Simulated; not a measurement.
Coupled-cluster run, C₃H₁₀GaN, SMILES `C[NH][Ga]([CH3])[CH3]`.

```yaml
crystal:
  periodic: [false, false, false]
  atoms:
    - {symbol: C, position_ang: [-1.225627, 0.380639, 1.966942]}
    - {symbol: N, position_ang: [-0.239030, -0.405592, 1.268882]}
    - {symbol: Ga, position_ang: [0.360504, -0.185797, -0.442483]}
    - {symbol: C, position_ang: [1.723735, -1.457251, -1.068557]}
    - {symbol: C, position_ang: [-0.434186, 1.303317, -1.455413]}
    - {symbol: H, position_ang: [-2.095985, -0.211803, 2.278850]}
    - {symbol: H, position_ang: [-0.821595, 0.867269, 2.864570]}
    - {symbol: H, position_ang: [-1.597783, 1.174389, 1.314407]}
    - {symbol: H, position_ang: [0.136502, -1.153391, 1.830595]}
    - {symbol: H, position_ang: [2.629465, -0.929138, -1.377686]}
    - {symbol: H, position_ang: [1.361206, -2.011604, -1.938164]}
    - {symbol: H, position_ang: [1.993792, -2.175836, -0.292687]}
    - {symbol: H, position_ang: [-0.243006, 2.255633, -0.954281]}
    - {symbol: H, position_ang: [-0.029700, 1.363934, -2.466834]}
    - {symbol: H, position_ang: [-1.518281, 1.185241, -1.528141]}
basis:
  gaussian: {orbitals: def2-SVP}
correlation: {method: ccsd_t}
```

```sh
$ dft run in.yaml --threads 2 --pin off --events-out ev --progress --plain --max-ram 32768MiB --backend cuda --devices 0, --max-vram 18GiB
```

The program prints (abridged):

```
Functional definition: HF
1422 factors; integrals over basis functions are off by at most 1.3e-3 eV
mean field evaluation 1: about -57051.7026 eV, gradient 4.1e1 eV
mean field evaluation 2: about -57051.7055 eV, gradient 4.1e1 eV
mean field evaluation 4: about -57055.8054 eV, gradient 4.4e0 eV
mean field evaluation 8: about -57055.8620 eV, gradient 2.2e-4 eV
mean field -57055.86201937 eV, -2096.7642553594 hartree, gradient 8.6e-7 eV, S^2 0.000000; 0 other end points of the search recorded, 0 dependent functions left out
13 core orbitals not correlated: weight in the atoms' cores, before any rotation towards them, 1.000 or more for the frozen orbitals, at most 0.000 for the correlated occupied ones
reference -57055.86201937 eV, -2096.7642553594 hartree; 20, 20 occupied and 105, 105 virtual orbitals, 1422 factors
second order -22.51540434 eV of doubles, -0.00000000 eV of singles
cycle   1  -23.03248851 eV  change   -5.2e-1 eV  update   1.1e-1
cycle   2  -23.69879108 eV  change   -6.7e-1 eV  update   3.4e-2
cycle   3  -23.84087683 eV  change   -1.4e-1 eV  update   1.9e-2
cycle   4  -23.83639912 eV  change    4.5e-3 eV  update   5.8e-3
cycle   5  -23.83621792 eV  change    1.8e-4 eV  update   2.9e-3
cycle   6  -23.83484540 eV  change    1.4e-3 eV  update   9.2e-4
cycle   7  -23.83474369 eV  change    1.0e-4 eV  update   3.5e-4
cycle   8  -23.83472222 eV  change    2.1e-5 eV  update   8.0e-5
cycle   9  -23.83471851 eV  change    3.7e-6 eV  update   2.5e-5
perturbative correction -0.72522784 eV, -0.0266516316 hartree
Total energy: -57080.42196572 eV, -2097.6668167407 hartree
```

Hardware: 2 threads of an AMD EPYC 7R13 on a shared host and a share of an NVIDIA H100 80 GB. Wall time 3.7 s, peak host memory 0.78 GiB.

Correlation energy per correlated electron: -0.614 eV. T1 diagnostic: 0.0126.
